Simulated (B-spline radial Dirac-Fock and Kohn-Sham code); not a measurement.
## Subshell cross sections of Mt⁴⁺, photon energy 11000 eV

System: the Mt⁴⁺ ion, [Rn] 5f14 6d5 (predicted ground configuration).

Level of theory: a relativistic central-field model (Hartree-Slater potential of the initial state, Latter tail, multipole expansion of the photon field, Dirac-Fock thresholds); an atomic code on a B-spline grid. The asymmetry parameter β is from the dipole term alone. Kinetic energies are from the vacuum level. Open shells are spread statistically over j, without multiplet splitting.

The last column is dσ/dΩ = σ/(4π) · [1 − (β/2) P₂(cos θ)] at θ = 0° from the beam of unpolarised light.

```
subshell  electrons  binding (eV)  kinetic (eV)  σ (kb)     β  dσ/dΩ (kb/sr)
      3s          2        9643.9        1356.1    4.66  1.29          0.131
   3p1/2          2        9145.6        1854.4    6.92  1.22          0.214
   3p3/2          4        6926.4        4073.6    18.5  1.39          0.452
   3d3/2          4        6169.4        4830.6    19.3  1.20          0.615
   3d5/2          6        5780.4        5219.6    23.8  1.26          0.701
      4s          2        2783.3        8216.7    1.75  1.47         0.0370
   4p1/2          2        2544.7        8455.3    2.36  1.67         0.0314
   4p3/2          4        1915.1        9084.9    5.17  1.65         0.0718
   4d3/2          4        1546.7        9453.3    4.30  1.43         0.0971
   4d5/2          6        1441.9        9558.1    5.32  1.33          0.143
   4f5/2          6         956.6       10043.4    1.22  0.96         0.0508
   4f7/2          8         927.0       10073.0    1.44  0.90         0.0628
      5s          2         746.8       10253.2   0.535  1.49         0.0108
   5p1/2          2         641.3       10358.7   0.705  1.71        0.00803
   5p3/2          4         468.3       10531.7    1.43  1.70         0.0171
   5d3/2          4         313.4       10686.6    1.02  1.47         0.0216
   5d5/2          6         288.1       10711.9    1.25  1.33         0.0331
   5f5/2          6         105.2       10894.8   0.230  0.95        0.00957
   5f7/2          8         100.4       10899.6   0.265  0.89         0.0117
      6s          2         169.4       10830.6   0.129  1.50        0.00257
   6p1/2          2         131.2       10868.8   0.149  1.72        0.00167
   6p3/2          4         95.66       10904.3   0.269  1.71        0.00312
   6d3/2          2         52.50       10947.5  0.0659  1.48        0.00137
   6d5/2          3         49.89       10950.1  0.0782  1.33        0.00208
```

Branching ratios of the spin-orbit partners (statistical value in brackets): 3p 2.67 (2.00), 3d 1.23 (1.50), 4p 2.19 (2.00), 4d 1.24 (1.50), 4f 1.17 (1.33), 5p 2.03 (2.00), 5d 1.22 (1.50), 5f 1.15 (1.33), 6p 1.80 (2.00), 6d 1.19 (1.50).

Values without a named source are computed, but for edge energies of neutral atoms, which are taken from tables.
